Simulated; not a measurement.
Species: the indium ion In3+. Configuration: [Kr] 4d10.

All-electron calculation, Dirac Kohn-Sham, PBEsol, spin-unpolarised, spherical densities, finite nucleus; Fermi nuclear charge, rms radius 4.6156 fm. Program: a radial shooting solver on a logarithmic mesh with Libxc functionals.

Energy parts (eV):
total: -159960.760
kinetic: 168059.858
electron-nucleus: -386896.492
Hartree: 63133.989
exchange-correlation: -4258.116

Orbitals (lengths in bohr, moments of r in powers of bohr; r(max) is where P^2 peaks):
[
 {"orbital": "1s1/2", "occ.": "2", "eigenvalue (eV)": "-27750.29", "r(max)": "0.01922", "<r^2>": "0.001195"},
 {"orbital": "2s1/2", "occ.": "2", "eigenvalue (eV)": "-4179.303", "r(max)": "0.1088", "<r^2>": "0.01943"},
 {"orbital": "2p1/2", "occ.": "2", "eigenvalue (eV)": "-3900.173", "r(max)": "0.08385", "<r^2>": "0.01446"},
 {"orbital": "2p3/2", "occ.": "4", "eigenvalue (eV)": "-3689.462", "r(max)": "0.08828", "<r^2>": "0.01577"},
 {"orbital": "3s1/2", "occ.": "2", "eigenvalue (eV)": "-816.8762", "r(max)": "0.3159", "<r^2>": "0.1391"},
 {"orbital": "3p1/2", "occ.": "2", "eigenvalue (eV)": "-704.1827", "r(max)": "0.3022", "<r^2>": "0.1341"},
 {"orbital": "3p3/2", "occ.": "4", "eigenvalue (eV)": "-666.1243", "r(max)": "0.3123", "<r^2>": "0.1428"},
 {"orbital": "3d3/2", "occ.": "4", "eigenvalue (eV)": "-466.5600", "r(max)": "0.2564", "<r^2>": "0.1236"},
 {"orbital": "3d5/2", "occ.": "6", "eigenvalue (eV)": "-458.7597", "r(max)": "0.2594", "<r^2>": "0.1262"},
 {"orbital": "4s1/2", "occ.": "2", "eigenvalue (eV)": "-149.0584", "r(max)": "0.7699", "<r^2>": "0.8143"},
 {"orbital": "4p1/2", "occ.": "2", "eigenvalue (eV)": "-112.2234", "r(max)": "0.7993", "<r^2>": "0.9270"},
 {"orbital": "4p3/2", "occ.": "4", "eigenvalue (eV)": "-105.5444", "r(max)": "0.8242", "<r^2>": "0.9900"},
 {"orbital": "4d3/2", "occ.": "4", "eigenvalue (eV)": "-48.3947", "r(max)": "0.9242", "<r^2>": "1.544"},
 {"orbital": "4d5/2", "occ.": "6", "eigenvalue (eV)": "-47.5045", "r(max)": "0.9342", "<r^2>": "1.583"},
 {"orbital": "5s1/2", "occ.": "0", "eigenvalue (eV)": "-32.9314", "r(max)": "1.975", "<r^2>": "5.501"},
 {"orbital": "5p1/2", "occ.": "0", "eigenvalue (eV)": "-24.9940", "r(max)": "2.261", "<r^2>": "7.337"},
 {"orbital": "5p3/2", "occ.": "0", "eigenvalue (eV)": "-24.2369", "r(max)": "2.332", "<r^2>": "7.744"}
]

The highest occupied level is 4d5/2 at -47.504 eV. The density falls to 0.001 e/bohr^3 at r = 2.98 bohr. For comparison, the ionisation energy in NIST's Atomic Spectra Database is 55.45 eV (measured). In exact Kohn-Sham theory the highest level is minus the ionisation energy, but local and semilocal functionals leave it too shallow, through self-interaction and a potential that decays too fast; potentials with the right tail come closer.

The calculation behind this needed 0.12 s of wall time on one thread (processor not recorded).
